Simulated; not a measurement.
All-electron atom: Au4+ in [Xe] 4f14 5d7. Method: Dirac Kohn-Sham, AM05, spin-unpolarised, spherical densities, finite nucleus; open shells fill j = l - 1/2 first; Fermi nuclear charge, rms radius 5.4371 fm; computed with a radial shooting solver on a logarithmic mesh with Libxc functionals.

Unscreened Slater integrals over Kohn-Sham orbitals (cm^-1). Large and small components are both included.

\begin{tabular}{lr}
integral & value \\ \hline
F0(5d5/2,5d5/2) & 141430 \\
F2(5d5/2,5d5/2) & 74572 \\
F4(5d5/2,5d5/2) & 49869 \\
F0(5d5/2,5d3/2) & 143370 \\
F2(5d5/2,5d3/2) & 75519 \\
G2(5d5/2,5d3/2) & 75419 \\
G4(5d5/2,5d3/2) & 50446 \\
F0(5d5/2,5p3/2) & 157600 \\
F2(5d5/2,5p3/2) & 80050 \\
G1(5d5/2,5p3/2) & 97886 \\
G3(5d5/2,5p3/2) & 60913 \\
F0(5d5/2,5p1/2) & 162000 \\
G3(5d5/2,5p1/2) & 56046 \\
F0(5d3/2,5d3/2) & 145420 \\
F2(5d3/2,5d3/2) & 76627 \\
F0(5d3/2,5p3/2) & 160480 \\
F2(5d3/2,5p3/2) & 82406 \\
G1(5d3/2,5p3/2) & 102190 \\
G3(5d3/2,5p3/2) & 63595 \\
F0(5d3/2,5p1/2) & 165210 \\
G1(5d3/2,5p1/2) & 95299 \\
F0(5p3/2,5p3/2) & 182380 \\
F2(5p3/2,5p3/2) & 98477 \\
F0(5p3/2,5p1/2) & 189990 \\
G2(5p3/2,5p1/2) & 99811 \\
F0(5p1/2,5p1/2) & 199050 \\
\end{tabular}

Timing: the calculation behind this took 0.18 s (wall time) on one thread (processor not recorded).
